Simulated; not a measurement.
Kinetic energies: the exact non-interacting value of the Kohn-Sham orbitals and orbital-free approximations, as 100 (|E| - |E exact|)/|E exact|, negative where the magnitude is too small. Species: Te+ [Kr] 4d10 5s2 5p3; Yb63+ [He] 2s2 2p3; Fr [Rn] 7s1; C2+ [He] 2s2. Calculated with a radial shooting solver on a logarithmic mesh with Libxc functionals: non-relativistic Kohn-Sham, PBE, spin-polarised, spherical densities, point nucleus. Every spin shell is full or empty, so the densities are truly spherical. Functionals are evaluated on that one density, not self-consistently.

functional           Te+    Yb63+       Fr      C2+
exact (hartree)  6611.02  7661.84  22474.8  36.3762
Thomas-Fermi       -5.23    -7.90    -4.48   -10.48
TF + vW           +35.80   +59.10   +29.93   +80.20
TF + vW/9          -0.67    -0.46    -0.65    -0.41
TF + vW/5          +2.97    +5.50    +2.41    +7.65
LC94               +0.07    -0.05    +0.04    -0.39
APBEK              +0.12    0.00    +0.06    -0.37
revAPBEK           +0.29    +0.47    +0.19    +0.42
Thakkar            -0.58    -0.23    -0.79    -0.19
Pearson            -0.91    -2.52    -0.80    -4.56
LKT               +18.90   +35.83   +15.43   +51.83
PG1               +14.84   +29.99   +12.02   +44.54
DePristo-Kress     -0.10    -0.47    -0.18    -1.78
Ernzerhof          -0.40    +0.78    -0.45    +1.58

Time and hardware: 4 timed runs behind this took 0.07 to 0.29 s of wall time each, on one thread (processor not recorded).
